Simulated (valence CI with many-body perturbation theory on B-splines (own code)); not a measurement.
Values are calculated unless marked as measured or tabulated.
# Mc XI: what each term of the Hamiltonian does

Method: valence CI with perturbative core correlation (CI+MBPT): five valence electrons over a frozen Dirac-Fock core [Rn] 5f14, radial functions for each j: 7 s, 7 p, 8 d, 6 f, 4 g, 1 h, with the one-electron correlation potential Σ1 (screened to all orders), the two-electron term Σ2, the three-electron term Σ3, Breit, model QED; selected single and double excitations, second order for the rest, scaled by the run's own slope (own B-spline code, finite nucleus).

No measured levels were compared; by estimate terms of the open shell hold to 2 to 4 % of their energy, and close levels can change places. Core correlation moves these levels by up to 15000 cm⁻¹, and in measured spectra 5 to 20 % of such shifts remained as error; rates that hang on mixing are uncertain with them. Among the levels kept, up to 780 cm⁻¹ of a level comes from second order outside the variational space, and about a tenth of that is noise between levels of different J, which matters for small intervals. Only levels of the ground parity were solved; by the run's estimate the other parity begins above the list, which can be wrong where configurations are misplaced. The start configuration was taken from a lighter ion of the sequence.

Each rung adds one term. CI alone is the Dirac-Coulomb CI over the frozen core; QED comes last and gives the full result, which names the levels. Energies are above (6d3/2^4 6d5/2) J=5/2 on the same rung, in cm⁻¹.

Levels are named by their leading jj configuration (3d3/2^4 stands for four electrons in 3d with j = 3/2), which in mixed levels can hold well under half, so a name can repeat and another be missing. Letters in brackets count levels of one name in rising energy.

| Level | CI alone | Σ1 | Σ2 | Σ3 | Breit | QED | Full |
| --- | --- | --- | --- | --- | --- | --- | --- |
| (6d3/2^3 6d5/2^2) J=5/2 [a] | 34300 | +2653 | +545 | +102 | -550 | +113 | 37163 |
| (6d3/2^3 6d5/2^2) J=7/2 [a] | 47702 | +2704 | +417 | -95 | -569 | +115 | 50273 |
| (6d3/2^3 6d5/2^2) J=3/2 [a] | 48170 | +2714 | +1021 | -91 | -534 | +121 | 51400 |
| (6d3/2^3 6d5/2^2) J=11/2 | 51467 | +2760 | +363 | -134 | -575 | +109 | 53990 |
| (6d3/2^3 6d5/2^2) J=9/2 | 55049 | +2836 | +276 | -153 | -604 | +118 | 57522 |
| (6d3/2^3 6d5/2^2) J=5/2 [b] | 56278 | +2908 | +674 | -120 | -596 | +132 | 59277 |
| (6d3/2^3 6d5/2^2) J=1/2 | 57212 | +2905 | +1259 | -13 | -529 | +160 | 60994 |
| (6d3/2^3 6d5/2^2) J=7/2 [b] | 62922 | +2832 | +576 | -305 | -586 | +122 | 65560 |
| (6d3/2^3 6d5/2^2) J=3/2 [b] | 75000 | +3289 | +1873 | -212 | -621 | +153 | 79482 |
| (6d3/2^2 6d5/2^3) J=5/2 [a] | 81033 | +5281 | +1853 | +1.0 | -1070 | +230 | 87327 |
| (6d3/2^2 6d5/2^3) J=7/2 [a] | 89698 | +5486 | +1372 | -114 | -1121 | +238 | 95559 |
| (6d3/2^2 6d5/2^3) J=11/2 | 92849 | +5536 | +1199 | -131 | -1153 | +229 | 98528 |
| (6d3/2^2 6d5/2^3) J=9/2 [a] | 93608 | +5476 | +1320 | -144 | -1132 | +237 | 99366 |
| (6d3/2^2 6d5/2^3) J=1/2 [a] | 93946 | +5487 | +1990 | -99 | -1076 | +265 | 100513 |
| (6d3/2^2 6d5/2^3) J=3/2 [a] | 96946 | +5560 | +2625 | -166 | -1102 | +251 | 104113 |
| (6d3/2^2 6d5/2^3) J=5/2 [b] | 98504 | +5529 | +1879 | -187 | -1116 | +250 | 104859 |
| (6d3/2^2 6d5/2^3) J=13/2 | 99832 | +5613 | +1144 | -201 | -1168 | +229 | 105450 |
| (6d3/2^2 6d5/2^3) J=9/2 [b] | 106606 | +5614 | +2136 | -307 | -1154 | +238 | 113134 |
| (6d3/2^2 6d5/2^3) J=7/2 [b] | 106923 | +5585 | +1806 | -258 | -1133 | +259 | 113181 |
| (6d3/2^2 6d5/2^3) J=5/2 [c] | 108176 | +5611 | +2230 | -313 | -1117 | +251 | 114837 |
| (6d3/2^2 6d5/2^3) J=3/2 [b] | 111388 | +5361 | +1598 | -584 | -1060 | +240 | 116943 |
| (6d3/2^2 6d5/2^3) J=1/2 [b] | 113759 | +6353 | +2372 | -1333 | -664 | +321 | 120808 |
| (6d3/2^2 6d5/2^3) J=7/2 [c] | 115545 | +5706 | +2352 | -398 | -1143 | +259 | 122321 |
| (6d3/2^4 7s) J=1/2 | 115717 | -1294 | +6441 | +1814 | +534 | +1177 | 124389 |
| (6d3/2^2 6d5/2^3) J=9/2 [c] | 125145 | +5770 | +1726 | -465 | -1165 | +257 | 131268 |
| (6d3/2^2 6d5/2^3) J=3/2 [c] | 137760 | +5643 | +1766 | -623 | -1069 | +283 | 143759 |
| (6d3/2 6d5/2^4) J=5/2 [a] | 135239 | +7636 | +3259 | -293 | -1472 | +341 | 144711 |
| (6d3/2 6d5/2^4) J=5/2 [b] | 141736 | +6618 | +3039 | -511 | -1370 | +316 | 149828 |
| (6d3/2 6d5/2^4) J=7/2 [a] | 145736 | +8361 | +3592 | -341 | -1708 | +373 | 156013 |
| (6d3/2 6d5/2^4) J=3/2 [a] | 146698 | +8917 | +4203 | -1709 | -1012 | +484 | 157582 |
| (6d3/2 6d5/2^4) J=11/2 | 150109 | +8454 | +3417 | -368 | -1748 | +361 | 160225 |

The middle columns are the shifts that each term adds.

Problem. How does the ionisation energy move along the ladder, and which term matters most?

Solution. CI alone 155.18, + Σ1 156.78, + Σ2 158.01, + Σ3 157.99, + Breit 157.98, + QED 157.99 eV. The largest step is Σ1, 1.60 eV.

Run time: the calculation behind this took 11 min of wall time on one thread of Intel Xeon at 2.3 GHz. The host was shared with other jobs.
